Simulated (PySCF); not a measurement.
**Electronic structure of Po⁵⁴⁺ (polonium, charge +54) at the UHF level**

Configuration: [Ar] 3d10 4s2, closed-shell 1S. Calculation: PySCF 2.14, in an even-tempered Gaussian basis (18 s from 7.7 bohr⁻², ratio 2.5; 14 p from 10 bohr⁻², ratio 2.5; 7 d from 18 bohr⁻², ratio 2.5; 4 f from 45 bohr⁻², ratio 2.7; 4 g from 67 bohr⁻², ratio 2.7); scalar relativity by spin-free X2C-1e.

```json
{
  "Total energy": "-19911.315742 hartree",
  "One-electron energy": "-23078.7140 hartree",
  "Hartree (Coulomb) energy": "3458.2479 hartree",
  "Exchange energy": "-290.8497 hartree",
  "⟨S²⟩": "0.0000",
  "⟨L²⟩": "0.000",
  "Sum of ⟨r⟩": "4.005 bohr",
  "Sum of ⟨r²⟩": "0.8059 bohr²"
}
```

| shell | electrons | mean orbital energy (eV) | rms radius, mean of both spins (bohr) |
| --- | --- | --- | --- |
| 1s | 2 | -96725.7 | 0.0175 |
| 2s | 2 | -20094.6 | 0.0704 |
| 2p | 6 | -17671.5 | 0.0652 |
| 3s | 2 | -7088.7 | 0.176 |
| 3p | 6 | -6375.3 | 0.179 |
| 3d | 10 | -5663.8 | 0.162 |
| 4s | 2 | -3444.3 | 0.356 |

Spin-orbit coupling, which splits the p, d and f shells strongly at this Z, is absent.

Densities and radii are taken from the X2C orbitals without a picture-change correction, which distorts them close to the nucleus.

Spin-orbit constants ζ (cm⁻¹) from the X2C one-electron operator on these orbitals: bare nucleus, nucleus screened by l(l+1)(2l+1)/3 electrons, and screened by the Breit-Pauli mean field of the electrons.

```csv
shell,bare,screened nucleus,mean field
2p,12090000,11800000,11710000
3p,2870000,2801000,2780000
3d,445200,392200,384900
```
